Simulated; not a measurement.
All-electron atom: Bh II in [Rn] 5f14 6d4 7s2. Calculated with a radial shooting solver on a logarithmic mesh with Libxc functionals: Dirac Kohn-Sham, B86b exchange with PBE correlation, spin-unpolarised, spherical densities, point nucleus; open shells are shared between the two j in proportion to 2j + 1. Some entries of the table are withheld. Estimate them.

| orbital | occ. | eigenvalue (hartree) | <1/r> (bohr^-1) |
|---|---|---|---|
| 1s1/2 | 2 | -6254.294 | 169.8 |
| 2s1/2 | 2 | (1) | 44.62 |
| 2p1/2 | 2 | -1202.765 | 44.30 |
| 2p3/2 | 4 | -893.2707 | 27.21 |
| 3s1/2 | 2 | -328.6113 | 15.75 |
| 3p1/2 | 2 | -310.5778 | 15.57 |
| 3p3/2 | 4 | -236.4942 | 11.02 |
| 3d3/2 | 4 | -210.4398 | 10.92 |
| 3d5/2 | 6 | -197.1305 | 10.19 |
| 4s1/2 | 2 | (2) | 6.704 |
| 4p1/2 | 2 | -83.01484 | 6.564 |
| 4p3/2 | 4 | -62.30471 | 5.014 |
| 4d3/2 | 4 | -49.81442 | 4.845 |
| 4d5/2 | 6 | -46.32956 | 4.584 |
| 4f5/2 | 6 | -29.89395 | 4.362 |
| 4f7/2 | 8 | -28.88953 | 4.264 |
| 5s1/2 | 2 | -22.66773 | 3.069 |
| 5p1/2 | 2 | -19.08643 | 2.945 |
| 5p3/2 | 4 | -13.39816 | 2.345 |
| 5d3/2 | 4 | -8.34661 | 2.133 |
| 5d5/2 | 6 | -7.52676 | 2.026 |
| 6s1/2 | 2 | (3) | 1.315 |
| 6p1/2 | 2 | -2.76219 | (4) |
| 5f5/2 | 6 | -1.74227 | 1.596 |
| 6p3/2 | 4 | -1.73649 | (5) |
| 5f7/2 | 8 | -1.59222 | 1.552 |
| 7s1/2 | 2 | -0.55347 | 0.4734 |
| 6d3/2 | 1.6 | -0.51906 | 0.6524 |
| 6d5/2 | 2.4 | -0.45098 | 0.6048 |
| 7p1/2 | 0 | -0.33402 | 0.3826 |
| 7p3/2 | 0 | -0.24023 | 0.3047 |

Answer. 
(1) 2s1/2 eigenvalue (hartree): -1243.244
(2) 4s1/2 eigenvalue (hartree): -91.40908
(3) 6s1/2 eigenvalue (hartree): -3.93340
(4) 6p1/2 <1/r> (bohr^-1): 1.190
(5) 6p3/2 <1/r> (bohr^-1): 0.9315

Time and hardware: the calculation behind this needed 0.34 s of wall time on one thread (processor not recorded).
